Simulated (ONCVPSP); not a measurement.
neptunium (Np): ONCV pseudisation with PBE, fully relativistic reference atom.

neptunium (Np), optimised norm-conserving Vanderbilt (ONCV), made with ONCVPSP 4.0.1 (PBE, fully relativistic). Core [Xe] 4f14 5d10, reference 5f4 6s2 6p6 6d1.5 7s1.5. Waves: 6s+7s: rc 2.65 bohr, ncon 4, nbas 7, qcut 7.2 1/bohr, 2 projectors; 6p: rc 2.00 bohr, ncon 3, nbas 6, qcut 5 1/bohr, 2 projectors, debl 2.4 Ha; 6d: rc 4.00 bohr, ncon 4, nbas 8, qcut 4.9 1/bohr, 2 projectors, debl 0.4 Ha; 5f: rc 1.90 bohr, ncon 4, nbas 9, qcut 9.4 1/bohr, 2 projectors, debl 1.9 Ha. Local part: polynomial inside 1.70 bohr (lpopt 5, dvloc0 2 Ha). Core correction: Teter function, fcfact 2, rcfact 1.45.

Open shells are filled in proportion to 2j + 1.

Results:

```json
{"Cutoffs needed": "34 Ha and 38 Ha (the cutoffs (Ha) at which the residual kinetic energy of the hardest occupied pseudo-wave falls to 1 and 0.1 mHa per electron)", "Ghost test": "no bound ghost flagged; GHOST(+) flagged for s at 94.9 eV", "Largest excitation error": "-5.3 meV (all-electron minus pseudo) for 5f4 6s2 6p6 6d2 7s0, out of 4 test configurations", "rms error of d²Exc/dni dnj": "6.63 mHa without and 3.99 mHa with the model core"}
```

Generation and tests took about 9.9 s on one core of a shared server CPU.
